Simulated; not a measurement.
The numbers below are computed, except where a source is named.
Species: U II. Configuration: [Rn] 5f3 7s2.

Code: a radial shooting solver on a logarithmic mesh with Libxc functionals. Model: scalar-relativistic Kohn-Sham, LDA (Slater exchange, VWN5 correlation), spin-polarised, spherical densities, finite nucleus; open shells are filled with parallel spins first (spin-orbit coupling, left out, can overturn this in heavy ions); Fermi nuclear charge, rms radius 5.8571 fm.

Energy parts (Ry):
| part | energy |
|---|---|
| total | -55894.7629 |
| kinetic | 65620.0032 |
| electron-nucleus | -141370.1108 |
| Hartree | 20770.7546 |
| exchange-correlation | -915.4099 |

Orbitals (lengths in bohr, moments of r in powers of bohr; <r^-3> diverges for s and p1/2):
| orbital | occ. | eigenvalue (Ry) | <r^2> | <r> | <r^-3> | <1/r> |
|---|---|---|---|---|---|---|
| 1s down | 1 | -8514.188 | 0.0002623 | 0.01367 | - | 122.4 |
| 1s up | 1 | -8514.188 | 0.0002623 | 0.01367 | - | 122.4 |
| 2s up | 1 | -1592.709 | 0.003918 | 0.05736 | - | 28.87 |
| 2s down | 1 | -1592.708 | 0.003918 | 0.05736 | - | 28.87 |
| 2p up | 3 | -1324.949 | 0.003498 | 0.05341 | 47450 | 24.15 |
| 2p down | 3 | -1324.949 | 0.003498 | 0.05341 | 47450 | 24.15 |
| 3s up | 1 | -402.5514 | 0.02509 | 0.1480 | - | 10.65 |
| 3s down | 1 | -402.5329 | 0.02509 | 0.1480 | - | 10.65 |
| 3p up | 3 | -328.1769 | 0.02687 | 0.1522 | 11510 | 9.315 |
| 3p down | 3 | -328.1579 | 0.02687 | 0.1522 | 11510 | 9.316 |
| 3d up | 5 | -263.2797 | 0.02237 | 0.1384 | 1280 | 8.646 |
| 3d down | 5 | -263.2645 | 0.02237 | 0.1384 | 1280 | 8.646 |
| 4s up | 1 | -102.9130 | 0.1159 | 0.3205 | - | 4.649 |
| 4s down | 1 | -102.8990 | 0.1159 | 0.3206 | - | 4.648 |
| 4p up | 3 | -78.59573 | 0.1353 | 0.3452 | 3026 | 4.091 |
| 4p down | 3 | -78.58283 | 0.1353 | 0.3452 | 3026 | 4.091 |
| 4d up | 5 | -54.02795 | 0.1476 | 0.3582 | 306.7 | 3.696 |
| 4d down | 5 | -54.01389 | 0.1476 | 0.3582 | 306.7 | 3.696 |
| 4f up | 7 | -27.96970 | 0.1473 | 0.3547 | 68.47 | 3.353 |
| 4f down | 7 | -27.94984 | 0.1472 | 0.3546 | 68.47 | 3.353 |
| 5s up | 1 | -23.34235 | 0.4977 | 0.6674 | - | 2.098 |
| 5s down | 1 | -23.27653 | 0.4966 | 0.6666 | - | 2.101 |
| 5p up | 3 | -15.80637 | 0.6342 | 0.7517 | 717.7 | 1.809 |
| 5p down | 3 | -15.72134 | 0.6323 | 0.7506 | 721.0 | 1.812 |
| 5d up | 5 | -7.86738 | 0.8883 | 0.8844 | 58.92 | 1.497 |
| 5d down | 5 | -7.76162 | 0.8853 | 0.8828 | 59.29 | 1.500 |
| 6s up | 1 | -4.12575 | 2.399 | 1.466 | - | 0.8992 |
| 6s down | 1 | -4.01138 | 2.419 | 1.472 | - | 0.8951 |
| 6p up | 3 | -2.29846 | 3.642 | 1.800 | 118.3 | 0.7182 |
| 6p down | 3 | -2.20766 | 3.714 | 1.817 | 115.2 | 0.7107 |
| 5f up | 3 | -0.84510 | 2.580 | 1.446 | 5.579 | 0.9256 |
| 7s up | 1 | -0.75413 | 14.79 | 3.641 | - | 0.3447 |
| 5f down | 0 | -0.73642 | 2.739 | 1.480 | 5.458 | 0.9129 |
| 7s down | 1 | -0.73362 | 15.27 | 3.699 | - | 0.3387 |

The highest occupied level is 7s down at -9.981 eV. The configuration is held as typed, so some empty levels lie below it. For comparison, the ionisation energy in NIST's Atomic Spectra Database is 11.6 eV (measured). In exact Kohn-Sham theory the highest level is minus the ionisation energy, but local and semilocal functionals leave it too shallow, through self-interaction and a potential that decays too fast; potentials with the right tail come closer. The spin density at the nucleus is -0.14 e/bohr^3 (1s 0.04, 2s -0.98, 3s -4.66, 4s 3.60, 5s -22.95, 6s 15.75, 7s 9.06). The density falls to 0.001 e/bohr^3 at r = 4.96 bohr. Summed over all electrons, <r^2> = 83.40 bohr^2, which gives a Langevin (diamagnetic) susceptibility term of -66.1 x 10^-6 cm^3/mol. The electron density at the nucleus is 6.736e+06 e/bohr^3 (large components only). Spin moment in Bohr magnetons: 3.

Run time: the calculation behind this needed 0.35 s on one thread (processor not recorded).
